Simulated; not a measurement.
Trial structure: [Al(Me)(OSiOH3)]+, ligands placed rigidly round Al1: bent 150, second arrangement.

```xyz
13

Al    -1.4198     0.1135    -0.7721
C     -3.3144     0.1135    -0.2645
H     -3.5039    -0.7178     0.4231
H     -3.9272    -0.0094    -1.1654
H     -3.5622     1.0616     0.2259
O      0.1372     0.1135    -0.3549
Si     1.7915    -0.0835     0.1279
O      1.6697    -1.4296     0.9844
O      2.1654     1.2694     0.9000
O      2.6385    -0.2511    -1.2157
H      2.3176    -2.1291     0.9564
H      1.9209     1.4739     1.7996
H      3.0865     0.4751    -1.6446
```
Charge +1, spin multiplicity 1.

Method: PBE0/def2-SVP, restricted.

After 18 energy evaluations the energy has fallen by 0.334 eV and the intended bonds are there, in a shape that is linear. The end point (C1): very flat minimum (lowest mode 12 cm⁻¹; its symmetry is not resolved).

Final geometry:
Bond lengths (Å): Al1–C2 1.904, Al1–O6 1.629, C2–H3 1.102, C2–H4 1.102, C2–H5 1.102, O6–Si7 1.693, Si7–O8 1.633, Si7–O9 1.628, Si7–O10 1.629, O8–H11 0.963, O9–H12 0.962, O10–H13 0.963; angles (°): C2–Al1–O6 177.8, Al1–C2–H3 109.7, Al1–C2–H4 109.6, Al1–C2–H5 109.8, H3–C2–H4 109.2, H3–C2–H5 109.2, H4–C2–H5 109.2, Al1–O6–Si7 161.6, O6–Si7–O8 100.7, O6–Si7–O9 109.5, O6–Si7–O10 105.3, O8–Si7–O9 116.2, O8–Si7–O10 114.6, O9–Si7–O10 109.5, Si7–O8–H11 119.7, Si7–O9–H12 121.3, Si7–O10–H13 118.9.

Another start of this set ends 1.12 eV lower at this level (a hydroxyl oxygen also binds to Al there, closing a four-membered Al–O–Si–O ring; the three-coordinate Al is planar with angles of 82°, 130° and 147°; C1). Bonds are judged by distance (1.2 times the sum of covalent radii, 1.32 for bridging hydrogen, 1.5 where pieces are held stiffly; atoms across a flat four-ring of two O, N, S or halogen bridges, and doubly bridged s-block atoms, are not joined).
